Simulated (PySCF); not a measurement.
# From computed data to an observable: dipole moment from atomic charges

B(H)(F)2(NH3) (BF2H4N), SMILES FBF.N (of its parts, which are bonded in the computed structure), neutral, multiplicity 1. Atoms are numbered in the order given.

```xyz
8

B      0.2480    -0.4255     0.0000
H      0.2041    -1.6507     0.0000
F      0.7357     0.1532     1.1526
F      0.7357     0.1532    -1.1526
N     -1.3673     0.0673     0.0000
H     -1.8576    -0.2708    -0.8302
H     -1.8576    -0.2708     0.8302
H     -1.3993     1.0908     0.0000
```
Charge 0, spin multiplicity 1.

Geometry optimised at r2SCAN-D4/def2-SVP.

Charges (e) from r2SCAN/def2-TZVPD in PySCF:

| atom | IAO | ESP fit |
|---|---|---|
| B1 | 0.495 | 0.795 |
| H2 | -0.082 | -0.251 |
| F3 | -0.413 | -0.405 |
| F4 | -0.413 | -0.405 |
| N5 | -0.499 | -0.839 |
| H6 | 0.306 | 0.362 |
| H7 | 0.306 | 0.362 |
| H8 | 0.301 | 0.381 |

The dipole moment of the full density is 5.69 D.

Q: What dipole moment does each set of point charges give, and which comes closer to that of the density?

A: 
μ = Σ q r, and 1 e Å = 4.8032 D.
IAO: Σ q r = (-1.377, -0.073, 0.000) e Å, |μ| = 6.63 D.
ESP fit: Σ q r = (-1.181, 0.115, 0.000) e Å, |μ| = 5.70 D.
ESP fit comes closer in size. Point charges leave out the atoms' own dipoles (lone pairs, polarised bonds); fits to the potential absorb them, partitions of the density don't.
